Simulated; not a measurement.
A geometry relaxed with PBE0-D3(BJ)/def2-TZVP run with an electronic-structure code, charge 1, multiplicity 3:

```xyz
6

C     -0.4211     0.0071    -0.0135
N      0.9148     0.2520    -0.0678
H     -0.9813     0.8961    -0.3539
H     -0.6687    -0.8459    -0.6765
H     -0.7140    -0.2207     1.0309
H      1.8704    -0.0886     0.0808
```

**Question.** Write the SMILES and the bond lengths and angles.

**Answer.** `C[NH+]`
Bonded distances (Å): C1–N2 1.359, C1–H3 1.105, C1–H4 1.108, C1–H5 1.108, N2–H6 1.025. Bond angles (°): N2–C1–H3 109.9, N2–C1–H4 109.5, N2–C1–H5 109.5, H3–C1–H4 108.8, H3–C1–H5 108.8, H4–C1–H5 110.3, C1–N2–H6 148.2.
